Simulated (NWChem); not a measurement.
System: C$_{2}$H$_{5}$NOSi; SMILES CC1=N[SiH2]O1

```xyz
10

C     -0.0131     2.1714    -0.0004
C      0.1100     0.6844     0.0006
N      1.1713    -0.0538     0.0005
Si     0.0155    -1.3945    -0.0003
O     -1.0833    -0.0490     0.0005
H     -0.5832     2.4980     0.8763
H      0.9784     2.6268     0.0092
H     -0.5650     2.4979    -0.8888
H     -0.0800    -2.2318    -1.2200
H     -0.0811    -2.2337     1.2181
```
Atoms are numbered in this order, from 1.

Results from NWChem. Medium grid unless said otherwise, to which SCAN and Minnesota functionals are sensitive. Geometry: optimised at B3LYP/6-31G* (spherical d). B3LYP is NWChem's, with the RPA form of VWN correlation. Total energies of different functionals are on different scales.

```tsv
level	energy (Ha)	highest occupied level (eV)	orbital gap (eV)	dipole (D)
PBE/def2-TZVP	-498.4066	-6.24	4.92	0.93
B3LYP/def2-TZVP	-498.8255	-7.51	6.86	0.88
CAM-B3LYP/def2-TZVP	-498.7175	-9.21	…	0.88
M06-2X/def2-TZVP	-498.6980	-9.22	9.59	0.85
PBE0/def2-TZVP	-498.4421	-7.76	7.34	0.90
LDA (Slater exchange, VWN5)/def2-TZVP	-495.9474	-6.40	4.82	0.95
```

What belongs in the gaps?


- CAM-B3LYP/def2-TZVP, orbital gap (eV): 9.78
